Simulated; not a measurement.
The gradient vanishes at this geometry of AlF2 (point group D∞h).

```xyz
3

Al     0.0000     0.0000     0.0000
F      0.0000     0.0000     1.6557
F      0.0000     0.0000    -1.6557
```
Charge 0, spin multiplicity 2.

Q: Minimum or saddle, according to frozen-core CCSD(T)/def2-TZVP, unrestricted as run?

A: Saddle of order 2, 337i, 337i cm⁻¹. Harmonic wavenumbers (cm⁻¹): 337i, 337i, 620, 949. The lowest imaginary mode moves mainly Al1, F2, F3. Stepping along it and relaxing lowers the energy by 17.6 kcal/mol: the bonds are kept, in a shape that is bent, 119° (that point against this one: sorted bond angles differing by up to 61°), and the point group is then C2v (minimum). At the final point <S²> of the reference = 0.75.
